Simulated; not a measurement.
Two structures of CH$_{6}$BFO, closed shell, reached by relaxing down either side of one saddle point (PBE0-D4/def2-TZVP). Energies are electronic, without zero-point energy. Computed with an electronic-structure code (basis: def2-TZVPP and def2-QZVPP); correlated methods freeze the cores. Extrapolation: Hartree–Fock as exp(−7.88 √X), correlation as X^−2.97. First:

```
10
angstrom
B 0.0213 -1.3443 -0.2299
F 0.3218 -1.0314 -1.5433
H -1.1598 -1.4551 0.0045
H 0.7809 -2.1341 0.2832
H 1.3554 0.1791 0.5206
O 0.4030 0.0488 0.5997
C -0.2931 1.2289 0.1636
H 0.0185 2.0710 0.7806
H -1.3497 1.0218 0.3134
H -0.0983 1.4153 -0.8922
```

Second:

B1  (-0.644, -1.326, -0.037)
F2  (2.723, -0.054, -0.219)
H3  (-1.834, -1.228, 0.065)
H4  (-0.067, -2.364, -0.152)
H5  (1.796, -0.192, -0.156)
O6  (0.117, -0.214, -0.024)
C7  (-0.428, 1.095, 0.107)
H8  (-0.142, 1.678, -0.769)
H9  (-0.005, 1.558, 0.999)
H10  (-1.515, 1.047, 0.188)
(Å)

Problem. Which bonds change from the first to the second?

Solution. CH₄O ([CH3][OH]) + BH₂F ([BH2][F]) → CH₅BO ([BH2][O][CH3]) + HF; bonds formed: F2–H5; dative contacts that become bonds: B1–O6; bonds broken: B1–F2, H5–O6.

Problem. Give the saddle point's structure and its height above each. (To be estimated.)

Solution. By the calculation: 102.1 kJ/mol above the first and 88.8 kJ/mol above the second (CCSD(T) at an estimated basis limit (MP2 extrapolated from triple and quadruple zeta, plus CCSD(T) − MP2 in triple zeta)).
```tsv
atom	x (Å)	y (Å)	z (Å)
B1	-0.0172	-1.2197	-0.0784
F2	1.2977	-1.0290	-1.1350
H3	-1.0088	-1.1618	-0.7465
H4	0.2510	-2.1866	0.5669
H5	1.2668	-0.1988	-0.4373
O6	0.4195	0.0587	0.5263
C7	-0.3963	1.2097	0.3518
H8	0.1879	2.0859	0.6330
H9	-1.2679	1.1375	1.0039
H10	-0.7328	1.3040	-0.6845
```

No T1 diagnostic of these runs exceeds 0.013.

The step is the kind of ligand exchange by which a precursor binds to a hydroxyl group, or is hydrolysed, in atomic layer deposition of oxides.

Labels in which every atom is bracketed show which atoms are joined, not bond orders.

For scale, one of the runs: CCSD(T)/def2-TZVPP, 208 basis functions, launched by `dft run in.yaml --threads 4 --pin off --events-out ev --progress --plain --max-ram 9574MiB`. Hardware: 4 CPU threads of an AMD EPYC 7R43, shared host. Wall time 44 s; peak host memory 3.1 GiB.
